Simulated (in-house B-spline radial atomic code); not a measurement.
Spin-orbit splittings of orbital energies (j = l + 1/2 less j = l - 1/2) and ratios of mean radii (lower j over upper j) along the 11-electron series, configuration [Ne] 3s1. Computed with a radial B-spline atomic code at the basis-set limit: Dirac-Hartree-Fock, average of the configuration, finite nuclei.

For ions that NIST doesn't list, the configuration is carried over from the isoelectronic series.

```csv
ion,Z,splitting of 2p (eV),radius ratio of 2p
Db94+,105,7794.94,0.75224
Sg95+,106,8204.31,0.74601
Bh96+,107,8634.61,0.73964
Hs97+,108,9087.15,0.73312
Mt98+,109,9562.66,0.72646
Ds99+,110,10063.1,0.71964
Rg100+,111,10590.2,0.71265
Cn101+,112,11145.1,0.7055
Fl103+,114,12345.9,0.69067
Mc104+,115,12996.2,0.68297
Lv105+,116,13682,0.67509
Ts106+,117,14406.5,0.667
Og107+,118,15172.1,0.6587
```

(1) With what power of Z does the column «splitting of 2p (eV)» change over this range?

Answers

(1) A fit of the logarithm of its size against log Z from Z = 105 to 118 has slope 5.70. An unscreened hydrogenic electron would give 4 at low Z; screening makes the apparent power larger near the neutral end, and relativity raises it again at high Z.

Timing: 13 timed runs behind this took 0.26 to 0.43 s of wall time each (median 0.38 s), on one thread (processor not recorded).
